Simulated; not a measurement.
Minus the highest occupied eigenvalue as an estimate of the ionisation energy, Os60+ to Os75+. The LB94 potential has the -1/r tail that LDA and GGA lack but no energy functional. All-electron calculation, scalar-relativistic Kohn-Sham, LB94 model potential, spin-polarised, spherical densities, finite nucleus; open shells are filled with parallel spins first (spin-orbit coupling, left out, can overturn this in heavy ions); Fermi nuclear charge, rms radius 5.4126 fm. Program: a radial shooting solver on a logarithmic mesh with Libxc functionals.

Os60+: configuration [Ne] 3s2 3p4; HOMO 3p down; -e(HOMO) (eV) 6484.5; <r> (bohr) 0.177; IE, NIST (eV) 6376; kind theory
Os61+: configuration [Ne] 3s2 3p3; HOMO 3p up; -e(HOMO) (eV) 6633.8; <r> (bohr) 0.177; IE, NIST (eV) 6503; kind theory
Os62+: configuration [Ne] 3s2 3p2; HOMO 3p up; -e(HOMO) (eV) 6765.0; <r> (bohr) 0.176; IE, NIST (eV) 7039; kind theory
Os63+: configuration [Ne] 3s2 3p1; HOMO 3p up; -e(HOMO) (eV) 6896.6; <r> (bohr) 0.175; IE, NIST (eV) 7185; kind theory
Os64+: configuration [Ne] 3s2; HOMO 3s; -e(HOMO) (eV) 7502.7; <r> (bohr) 0.177; IE, NIST (eV) 7468; kind theory
Os65+: configuration [Ne] 3s1; HOMO 3s up; -e(HOMO) (eV) 7639.8; <r> (bohr) 0.176; IE, NIST (eV) 7610; kind theory
Os66+: configuration [Ne]; HOMO 2p; -e(HOMO) (eV) 16972.6; <r> (bohr) 0.0660; IE, NIST (eV) 16560; kind theory
Os67+: configuration [He] 2s2 2p5; HOMO 2p down; -e(HOMO) (eV) 17318.8; <r> (bohr) 0.0656; IE, NIST (eV) 16900; kind theory
Os68+: configuration [He] 2s2 2p4; HOMO 2p down; -e(HOMO) (eV) 17663.0; <r> (bohr) 0.0652; IE, NIST (eV) 17270; kind theory
Os69+: configuration [He] 2s2 2p3; HOMO 2p up; -e(HOMO) (eV) 18092.5; <r> (bohr) 0.0648; IE, NIST (eV) 17620; kind theory
Os70+: configuration [He] 2s2 2p2; HOMO 2p up; -e(HOMO) (eV) 18448.7; <r> (bohr) 0.0644; IE, NIST (eV) 19600; kind theory
Os71+: configuration [He] 2s2 2p1; HOMO 2p up; -e(HOMO) (eV) 18802.5; <r> (bohr) 0.0640; IE, NIST (eV) 20030; kind theory
Os72+: configuration [He] 2s2; HOMO 2s; -e(HOMO) (eV) 20611; <r> (bohr) 0.0718; IE, NIST (eV) 20570; kind theory
Os73+: configuration [He] 2s1; HOMO 2s up; -e(HOMO) (eV) 20955; <r> (bohr) 0.0716; IE, NIST (eV) 20920.6; kind theory
Os74+: configuration [He]; HOMO 1s; -e(HOMO) (eV) 84111; <r> (bohr) 0.0176; IE, NIST (eV) 83976.2; kind theory
Os75+: configuration 1s1; HOMO 1s up; -e(HOMO) (eV) 85576; <r> (bohr) 0.0175; IE, NIST (eV) 85614.4; kind theory

Reference values: NIST Atomic Spectra Database (exp. = measured, semi-emp. = semi-empirical, theory = theoretical value adopted there). Open shells are spherical and high-spin; term and fine-structure splittings are not resolved. Spin-orbit splitting is averaged out at the scalar-relativistic level.

Time and hardware: 16 timed runs behind this took 0.02 to 0.11 s of wall time each (median 0.07 s), on one thread (processor not recorded).
